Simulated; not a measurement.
Input (FCI/6-31G):

Input:
```yaml
crystal:
  periodic: [false, false, false]
  atoms:
    - {symbol: Na, position_ang: [-0.00000000, -0.00000000, -1.06477101]}
    - {symbol: O, position_ang: [0.00000000, 0.00000000, 1.19274953]}
    - {symbol: H, position_ang: [0.00000000, 0.00000000, 2.17048488]}
basis:
  gaussian:
    orbitals: 6-31G
total_charge: 1
magnetization: {spin_polarized: true, initial_magnetization: 1}
correlation: {method: fci, electrons: outside_noble_gas}
```

Output:

```
Functional definition: HF
integrals: 0.01 GiB planned
427 factors; integrals over basis functions are off by at most 1.3e-7 eV
mean field: 0.06 GiB planned
mean field evaluation 1: about -6446.9293 eV, gradient 3.2e1 eV
mean field evaluation 2: about -6446.9518 eV, gradient 3.2e1 eV
mean field evaluation 4: about -6450.6729 eV, gradient 6.6e-1 eV
mean field evaluation 8: about -6450.6803 eV, gradient 5.7e-4 eV
mean field evaluation 16: about -6449.9879 eV, gradient 6.0e0 eV
mean field -6450.68031725 eV, -237.0581292307 hartree, gradient 2.0e-6 eV, S^2 0.754084; 2 other end points of the search recorded, 0 dependent functions left out
mean field evaluation 32: about -6450.6405 eV, gradient 2.3e-1 eV
6 core orbitals not correlated
reference -6450.64050047 eV, -237.0566659913 hartree; 4, 3 occupied and 14, 15 virtual orbitals, 427 factors
configuration interaction: 0.39 GiB planned
state -6453.37373254 eV, -237.1571104171 hartree
Total energy: -6453.37373254 eV, -237.1571104171 hartree
```
